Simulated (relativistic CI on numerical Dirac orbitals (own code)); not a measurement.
## Rn LIX: computed level list

Calculated at this level of theory: Dirac-Coulomb-Breit CI, orbitals from a KLI potential per configuration, model QED (radiative potential, 1s self-energy scaled to tabulated hydrogen-like ionisation energies), unscaled Slater integrals (own radial code, finite nucleus).

Configuration list (outside the closed core [Ne]): 3s²3p⁶3d¹⁰, 3s²3p⁶3d⁹4s, 3s²3p⁶3d⁹4p, 3s²3p⁶3d⁹4d, 3s²3p⁵3d¹⁰4s, 3s²3p⁶3d⁹4f, 3s²3p⁵3d¹⁰4p, 3s²3p⁶3d⁸4s², 3s²3p⁵3d¹⁰4d, 3s²3p⁶3d⁸4s4p, 3s3p⁶3d¹⁰4s, 3s²3p⁶3d⁹5s, 3s²3p⁵3d¹⁰4f, 3s²3p⁶3d⁸4p², 3s²3p⁶3d⁸4s4d, 3s²3p⁶3d⁹5p, 3s²3p⁵3d⁹4s², 3s3p⁶3d¹⁰4p, 3s²3p⁶3d⁸4p4d, 3s²3p⁶3d⁹5d, 3s²3p⁶3d⁹5f, 3s²3p⁵3d⁹4s4p, 3s²3p⁶3d⁹5g, 3s²3p⁶3d⁸4d², 3s3p⁶3d¹⁰4d, 3s²3p⁵3d⁹4p², 3s²3p⁵3d⁹4s4d, 3s3p⁶3d¹⁰4f, 3s3p⁶3d⁹4s², 3s²3p⁵3d¹⁰5s, 3s²3p⁴3d¹⁰4s², 3s²3p⁶3d⁹6s, 3s²3p⁵3d⁹4p4d, 3s²3p⁶3d⁹6p, 3s²3p⁵3d¹⁰5p, 3s²3p⁶3d⁹6d. Levels of other configurations are missing.

```csv
No.,Configuration,Term,J,E (10³ cm⁻¹),%,jj configuration (%)
1,3s²3p⁶3d¹⁰,¹S,0,0.0,100,closed (100)
2,3s²3p⁶3d⁹4s,³D,3,18542.8,100,3d5/2^5 4s (100)
3,3s²3p⁶3d⁹4s,¹D,2,18562.2,59,3d5/2^5 4s (100)
4,3s²3p⁶3d⁹4p,³P°,2,19570.6,50,3d5/2^5 4p1/2 (100)
5,3s²3p⁶3d⁹4p,³F°,3,19580.7,45,3d5/2^5 4p1/2 (100)
6,3s²3p⁶3d⁹4s,³D,1,19650.8,100,3d3/2^3 3d5/2^6 4s (100)
7,3s²3p⁶3d⁹4s,³D,2,19662.4,59,3d3/2^3 3d5/2^6 4s (100)
8,3s²3p⁶3d⁹4p,³F°,2,20676.8,76,3d3/2^3 3d5/2^6 4p1/2 (100)
9,3s²3p⁶3d⁹4p,³D°,1,20713.4,50,3d3/2^3 3d5/2^6 4p1/2 (100)
10,3s²3p⁶3d⁹4p,³F°,4,21410.5,100,3d5/2^5 4p3/2 (100)
11,3s²3p⁶3d⁹4p,¹D°,2,21428.8,49,3d5/2^5 4p3/2 (100)
12,3s²3p⁶3d⁹4p,¹P°,1,21440.4,61,3d5/2^5 4p3/2 (99)
13,3s²3p⁶3d⁹4p,³D°,3,21462.5,72,3d5/2^5 4p3/2 (100)
14,3s²3p⁶3d⁹4p,³P°,0,22487.5,100,3d3/2^3 3d5/2^6 4p3/2 (100)
15,3s²3p⁶3d⁹4p,³P°,1,22529.4,49,3d3/2^3 3d5/2^6 4p3/2 (100)
16,3s²3p⁶3d⁹4p,³F°,3,22532.8,53,3d3/2^3 3d5/2^6 4p3/2 (100)
17,3s²3p⁶3d⁹4p,³D°,2,22559.1,54,3d3/2^3 3d5/2^6 4p3/2 (100)
18,3s²3p⁶3d⁹4d,³P,1,22874.9,47,3d5/2^5 4d3/2 (98)
19,3s²3p⁶3d⁹4d,³G,4,22923.1,51,3d5/2^5 4d3/2 (100)
20,3s²3p⁶3d⁹4d,³D,2,22938.3,50,3d5/2^5 4d3/2 (99)
21,3s²3p⁶3d⁹4d,³F,3,22962.9,49,3d5/2^5 4d3/2 (100)
22,3s²3p⁶3d⁹4d,¹P,1,23279.7,57,3d5/2^5 4d5/2 (99)
23,3s²3p⁶3d⁹4d,³G,5,23296.9,100,3d5/2^5 4d5/2 (100)
24,3s²3p⁶3d⁹4d,³D,3,23338.3,61,3d5/2^5 4d5/2 (100)
25,3s²3p⁶3d⁹4d,¹D,2,23351.0,48,3d5/2^5 4d5/2 (99)
26,3s²3p⁶3d⁹4d,³F,4,23357.2,81,3d5/2^5 4d5/2 (100)
27,3s²3p⁵3d¹⁰4s,³P°,2,23486.0,99,3p3/2^3 4s (99)
28,3s²3p⁵3d¹⁰4s,¹P°,1,23519.9,66,3p3/2^3 4s (99)
29,3s²3p⁶3d⁹4d,³P,0,23557.3,79,3d5/2^5 4d5/2 (84)
30,3s²3p⁶3d⁹4d,³D,1,24021.1,53,3d3/2^3 3d5/2^6 4d3/2 (99)
31,3s²3p⁶3d⁹4d,³G,3,24024.5,83,3d3/2^3 3d5/2^6 4d3/2 (100)
32,3s²3p⁶3d⁹4d,³F,2,24082.7,66,3d3/2^3 3d5/2^6 4d3/2 (99)
33,3s²3p⁶3d⁹4d,³P,1,24385.8,52,3d3/2^3 3d5/2^6 4d5/2 (96)
34,3s²3p⁶3d⁹4d,¹S,0,24414.0,77,3d3/2^3 3d5/2^6 4d3/2 (83)
35,3s²3p⁶3d⁹4d,³G,4,24420.9,49,3d3/2^3 3d5/2^6 4d5/2 (100)
36,3s²3p⁶3d⁹4d,³D,2,24437.2,47,3d3/2^3 3d5/2^6 4d5/2 (96)
37,3s²3p⁶3d⁹4d,³F,3,24458.9,51,3d3/2^3 3d5/2^6 4d5/2 (100)
38,3s²3p⁵3d¹⁰4p,³P,1,24526.6,47,3p3/2^3 4p1/2 (95)
39,3s²3p⁵3d¹⁰4p,³D,2,24530.3,48,3p3/2^3 4p1/2 (96)
40,3s²3p⁶3d⁹4f,³P°,0,24804.9,100,3d5/2^5 4f5/2 (100)
41,3s²3p⁶3d⁹4f,³P°,1,24839.4,70,3d5/2^5 4f5/2 (94)
42,3s²3p⁶3d⁹4f,³H°,5,24876.0,52,3d5/2^5 4f5/2 (100)
43,3s²3p⁶3d⁹4f,³D°,2,24891.4,56,3d5/2^5 4f5/2 (96)
44,3s²3p⁶3d⁹4f,³F°,3,24922.1,55,3d5/2^5 4f5/2 (97)
45,3s²3p⁶3d⁹4f,³G°,4,24931.3,51,3d5/2^5 4f5/2 (100)
```

Energies count from the lowest computed level; ° marks odd parity. Filled j subshells are mostly left out of the jj labels.

The mean weight of the leading LS term, summed over parents, in these 45 levels is 65 %, and that of the leading jj configuration (from the same eigenvectors) 98 %, so jj coupling describes them better and the LS labels are nominal.

At this charge energies of transitions that change n are usually good to better than 1 %, and those within a shell (Δn = 0) to a few per cent.

LS names give the leading component of a level, which can be under half, so a name can repeat, a term be missing and a line seem to break the LS rules.

Time and hardware: the run behind this took 4.8 s (wall time) on one thread (processor not recorded).
